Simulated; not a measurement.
Species: Sr+. Configuration: [Kr] 5s1. Method: non-relativistic Kohn-Sham, PBE, spin-polarised, spherical densities, point nucleus; open shells are filled with parallel spins first (spin-orbit coupling, left out, can overturn this in heavy ions); relativity is left out, which matters for an element this heavy; computed with a radial shooting solver on a logarithmic mesh with Libxc functionals.

Normalised radial functions P(r) = r R(r), r in bohr:

r           4s up    4p up
0.003635   0.0704   0.0026
0.004231   0.0801   0.0034
0.004887   0.0901   0.0045
0.005644   0.1009   0.0059
0.006518   0.1125   0.0078
0.007527   0.1246   0.0102
0.008693   0.1371   0.0133
0.01012    0.1503   0.0175
0.01169    0.1622   0.0227
0.0135     0.1729   0.0292
0.01559    0.1816   0.0374
0.018      0.1871   0.0477
0.02096    0.1881   0.0611
0.0242     0.1830   0.0765
0.02795    0.1704   0.0949
0.03228    0.1487   0.1164
0.03728    0.1166   0.1409
0.0434     0.0706   0.1694
0.05013    0.0157   0.1978
0.05789   -0.0487   0.2258
0.06686   -0.1192   0.2507
0.07721   -0.1904   0.2690
0.08989   -0.2575   0.2764
0.1038    -0.3031   0.2668
0.1199    -0.3204   0.2362
0.1385    -0.2992   0.1810
0.1599    -0.2332   0.1000
0.1847    -0.1219  -0.0042
0.215      0.0350  -0.1306
0.2483     0.2014  -0.2522
0.2867     0.3569  -0.3573
0.3311     0.4688  -0.4258
0.3824     0.5067  -0.4391
0.4452     0.4437  -0.3795
0.5142     0.2832  -0.2509
0.5938     0.0419  -0.0620
0.6858    -0.2451   0.1662
0.792     -0.5318   0.4043
0.922     -0.7824   0.6312
1.065     -0.9327   0.7930
1.23      -0.9780   0.8813
1.42      -0.9206   0.8873
1.64      -0.7843   0.8179
1.909     -0.5958   0.6855
2.205     -0.4148   0.5327
2.547     -0.2605   0.3806
2.941     -0.1465   0.2490
3.397     -0.0732   0.1484
3.923     -0.0320   0.0795
4.567     -0.0112   0.0359
5.274     -0.0035   0.0145
6.091     -0.0009   0.0050
7.034     -0.0002   0.0014
8.124     0.0000   0.0003
9.457     0.0000   0.0001
10.92     0.0000   0.0000
12.61     0.0000   0.0000

4s up: eigenvalue -45.852 eV, 3 radial nodes at r = 0.0520, 0.208, 0.607 bohr, <r> = 1.38 bohr, 90 % of the charge inside 2.03 bohr. 4p up: eigenvalue -29.181 eV, 2 radial nodes at r = 0.184, 0.619 bohr, <r> = 1.57 bohr, 90 % of the charge inside 2.35 bohr.

Time and hardware: the run behind this took 0.23 s (wall time) on one thread (processor not recorded).
